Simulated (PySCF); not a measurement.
Cost of one run: core-ionisation job, `C(BP)#C`.

Method: delta-SCF UKS PBE0, pcX-2 on the ionised atom, pcseg-1 elsewhere, spin-free X2C (PySCF 2.14.0). Geometry: PBE0-D3(BJ)/def2-SVP. Work: ΔSCF core ionisation, 5 holes, density fitting. The input is one job of a driver script: a line of settings, then coordinates in Å.

Command:
```bash
OMP_NUM_THREADS=1 python probes_run.py task.json out
```

Input:
```
{"job": {"kind": "xps", "xc": "PBE0"}, "charge": 0, "multiplicity": 1}
C      2.269522    -0.275227    -0.182204
C      1.136740     0.175372    -0.126205
B     -0.271102     0.716201    -0.042574
P     -1.759788    -0.380149    -0.377737
H      3.269692    -0.668144    -0.232571
H     -0.464768     1.899919     0.099419
H     -1.416454    -1.603817     0.255091
H     -2.709097     0.115983     0.554036
```

Hardware: an Arm Neoverse N1 with one thread, shared host. PySCF's memory limit was set to 1760 MB.

How large is the largest of the mixed bases?

122 functions.

What wall time should be expected on this hardware?

About 30 s. The run took 77 SCF cycles in all, 6.0 s a hole on average.

Estimate the peak memory.

About 0.43 GiB. Peak memory is the resident size of the whole Python process, interpreter and libraries included.

At this speed, how long would 5000 such jobs take on 8 cores, one job a core?

5000/8 gives 625 rounds of 30 s, about 5.2 h of wall time and 42 core-hours, if the jobs don't slow each other.

The host was shared with other jobs, so the times are rough.
